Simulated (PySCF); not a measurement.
The numbers below are computed, except where a source is named.
## Si2GeH9N2O

The system: Si2GeH9N2O, a small molecule (built as: Ge site whose three back bonds go to NHSiH3, NHSiH3, OH); neutral, doublet. The structure, one conformer, was relaxed in the gas phase by PBE0-D3(BJ)/def2-SVP. No frequency run checks that it is a minimum.

SMILES: [OH][Ge]([NH][SiH3])[NH][SiH3]

Coordinates in Å:
```
Ge1     0.176   -1.290   -0.923
N2     -1.505   -0.801   -0.347
Si3    -1.847    0.752    0.381
N4      1.286    0.044   -0.318
Si5     1.953    0.224    1.283
O6      0.348   -1.074   -2.695
H7     -2.175   -1.549   -0.193
H8     -1.146    0.987    1.684
H9     -1.476    1.861   -0.545
H10    -3.320    0.792    0.642
H11     1.760    0.514   -1.088
H12     3.404   -0.138    1.352
H13     1.185   -0.694    2.176
H14     1.816    1.630    1.771
H15    -0.468   -1.284   -3.165
```

EPR values by unrestricted B3LYP, IGLO-III on N O Si, def2-TZVP-core on Ge, pcH-1 on H (-core: s and p functions uncontracted, three tight s functions added).

**Question.** Predict g and the largest hyperfine couplings. Where does the spin sit?

**Answer.** g = 1.9976, 2.0013, 2.0026. The spin sits on Ge1 (65 %, bonded to 2 N + 1 O) by Mulliken populations.
```json
{"atom": "Ge1", "isotope": "73Ge", "isotropic (MHz)": "-375.6", "dipolar, principal values (MHz)": "-43.1, 21.3, 21.9"}
{"atom": "O6", "isotope": "17O", "isotropic (MHz)": "-37.7", "dipolar, principal values (MHz)": "-41.0, 20.2, 20.8"}
{"atom": "N2", "isotope": "14N", "isotropic (MHz)": "37.7", "dipolar, principal values (MHz)": "-6.6, -6.5, 13.1"}
{"atom": "N4", "isotope": "14N", "isotropic (MHz)": "23.0", "dipolar, principal values (MHz)": "-6.9, -6.7, 13.5"}
{"atom": "H15", "isotope": "1H", "isotropic (MHz)": "-8.1", "dipolar, principal values (MHz)": "-11.0, -3.2, 14.2"}
{"atom": "H7", "isotope": "1H", "isotropic (MHz)": "-8.8", "dipolar, principal values (MHz)": "-9.8, -3.4, 13.2"}
```

**Question.** How do the isotropic couplings move with BHandHLYP?

**Answer.** Ge1 -375.6 to -399.9 MHz, O6 -37.7 to -42.7 MHz, N2 37.7 to 38.3 MHz, N4 23.0 to 24.7 MHz.

Hyperfine couplings lack scalar relativity, which matters from Cu on.

Of two timed runs behind this (inputs of 15 atoms), the shorter took 5.4 min of wall time and the longer 6 min, on one thread of Arm Neoverse V1. The hosts were shared with other jobs.
